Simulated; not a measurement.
Relaxation of a periodic cell of 21 atoms, SiC18Cl2 (surface graphene monolayer, adsorbate SiCl2), to a largest force component of 0.03 eV/Å in at most 60 steps.

All numbers below come from DFT PBEsol, scalar-relativistic, plane waves, PAW. Settings: PAW set soft_1, cutoff 420 eV, k mesh 2x2x1, gaussian smearing 0.02 eV, no spin polarisation.

```xyz
21
Lattice="7.3980 0.0000 0.0000 -3.6990 6.4069 0.0000 0.0000 0.0000 12.0000" Properties=species:S:1:pos:R:3
C 0.000 0.000 1.000
C 1.233 0.712 1.000
C -1.233 2.136 1.000
C 0.000 2.847 1.000
C -2.466 4.271 1.000
C -1.233 4.983 1.000
C 2.466 0.000 1.000
C 3.699 0.712 1.000
C 1.233 2.136 1.000
C 2.466 2.847 1.000
C 0.000 4.271 1.000
C 1.233 4.983 1.000
C 4.932 0.000 1.000
C 6.165 0.712 1.000
C 3.699 2.136 1.000
C 4.932 2.847 1.000
C 2.466 4.271 1.000
C 3.699 4.983 1.000
Si 0.603 0.263 2.790
Cl -1.049 0.069 4.038
Cl 2.256 0.457 4.038
```

Q: Where does it end, and by what steps?

A: The run converged. The force dipped under the threshold on the way, but the program's further checks kept it going. Limits of this set-up: coarse k mesh, slab without dipole correction, no dispersion correction for a molecule that may bind weakly, PAW files made for another functional. After 23 steps the energy has fallen by 2.504 eV; Cl20 moved furthest, 1.63 Å. Parted: C1–Si19 (1.91 → 3.28 Å), C2–Si19 (1.95 → 2.98 Å).

| step | energy less start (eV) | largest force component (eV/Å) | accepted |
| --- | --- | --- | --- |
| 0 | 0.0000 | 3.394 | yes |
| 1 | -0.3763 | 2.938 | yes |
| 2 | -0.8791 | 1.493 | yes |
| 3 | -1.4010 | 1.471 | yes |
| 4 | -1.8274 | 1.042 | yes |
| 5 | -2.1342 | 0.943 | yes |
| 6 | -2.3103 | 0.857 | yes |
| 7 | -2.4044 | 0.441 | yes |
| 8 | -2.4451 | 0.213 | yes |
| 9 | -2.4606 | 0.132 | yes |
| 10 | -2.4725 | 0.108 | yes |
| 11 | -2.4844 | 0.106 | yes |
| 12 | -2.4946 | 0.095 | yes |
| 13 | -2.4993 | 0.102 | yes |
| 14 | -2.5004 | 0.068 | yes |
| 15 | -2.5015 | 0.018 | yes |
| 16 | -2.5015 | 0.018 | yes |
| 17 | -2.5020 | 0.034 | yes |
| 18 | -2.5023 | 0.155 | yes |
| 19 | -2.5032 | 0.060 | yes |
| 20 | -2.5033 | 0.058 | yes |
| 21 | -2.5029 | 0.065 | no |
| 22 | -2.5036 | 0.035 | yes |
| 23 | -2.5039 | 0.014 | yes |

```xyz
21
Lattice="7.3980 0.0000 0.0000 -3.6990 6.4069 0.0000 0.0000 0.0000 12.0000" Properties=species:S:1:pos:R:3
C -0.110 -0.140 0.916
C 1.138 0.579 0.942
C -1.328 2.004 0.905
C -0.108 2.708 0.909
C -2.560 4.124 0.909
C -1.326 4.836 0.910
C 2.376 -0.134 0.917
C 3.593 0.571 0.903
C 1.138 1.992 0.920
C 2.372 2.702 0.909
C -0.106 4.132 0.908
C 1.139 4.850 0.905
C 4.838 -0.147 0.900
C 6.070 0.566 0.904
C 3.593 1.997 0.905
C 4.838 2.714 0.904
C 2.371 4.139 0.906
C 3.591 4.842 0.909
Si 1.184 0.245 3.906
Cl -0.417 1.545 4.299
Cl 2.814 1.512 4.281
```

The run took 94 s on 1 thread of Intel(R) Xeon(R) 6975P-C (Granite Rapids), with other jobs on the host, peak memory 0.74 GiB.
